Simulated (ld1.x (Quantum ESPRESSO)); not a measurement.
## Ru (Z = 44): excitation energies, all-electron against PAW

```json
{
  "Element": "ruthenium (Ru)",
  "Generator": "ld1.x (Quantum ESPRESSO) 7.5",
  "Type": "PAW",
  "Functional": "LDA (PZ)",
  "Relativity": "non-relativistic",
  "Frozen core": "[Ar] 3d10",
  "Valence charge": "16",
  "Reference configuration": "4s2 4p6 4d7 5s0 5p0 (charge +1)",
  "Partial waves": "4s (bound): rcut 1.35, rcutus 1.80 bohr; 5s (bound, empty): rcut 1.35, rcutus 1.80 bohr; 4p (bound): rcut 1.50, rcutus 1.80 bohr; 5p (bound, empty): rcut 1.50, rcutus 1.80 bohr; 4d (bound): rcut 1.10, rcutus 1.50 bohr; 4d channel at 3.65 Ry: rcut 1.10, rcutus 1.50 bohr",
  "Local potential": "all-electron potential smoothed inside 1.75 bohr (lloc = -1)",
  "Core correction": "Bessel-smoothed model core inside 1.40 bohr",
  "Augmentation charge": "GAUSS, radius 1.15 bohr"
}
```

Energies are relative to the spin-unpolarised reference configuration 4s2 4p6 4d7 5s0 5p0; without spin polarisation the order of configurations can differ from experiment. Spin-polarised rows fill each open shell by Hund’s rule, majority spin first.

Its overlap operator is not positive definite in a basis up to 400 Ry (lowest eigenvalue p -1.05), so the file is unfit for use: the generalised eigenproblem breaks down once the basis is large enough, and its test numbers describe a broken file.

| valence configuration | charge | ΔE all-electron (eV) | error AE − PS (meV) |
| --- | --- | --- | --- |
| 4s2 4p6 4d7 5s1 5p0 | 0 | -7.145 | -0.1 |
| 4s2 4p6 4d6 5s0 5p0 | +2 | 18.686 | +0.8 |
| 4s2 4p6 4d5 5s0 5p0 | +3 | 49.922 | +2.5 |
| 4s2 4p6 4d6 5s1 5p0 | +1 | 3.566 | +0.4 |
| 4s2 4p6 4d7.5 5s0.5 5p0 | 0 | -7.736 | 0.0 |
| 4s2 4p6 4d7 5s0 5p1 | 0 | -3.931 | +0.6 |
| 4s1 4p6 4d7 5s1 5p0 | +1 | 70.684 | -4.9 |
| 4s2 4p6 4d7 5s0 5p0 (spin-polarised) | +1 | -1.250 | -1.3 |
| 4s2 4p6 4d7 5s1 5p0 (spin-polarised) | 0 | -8.769 | -1.0 |

The ghost test of this file was not conclusive.

Cost: the run behind this took 1.6 s of wall time on one thread (processor not recorded).
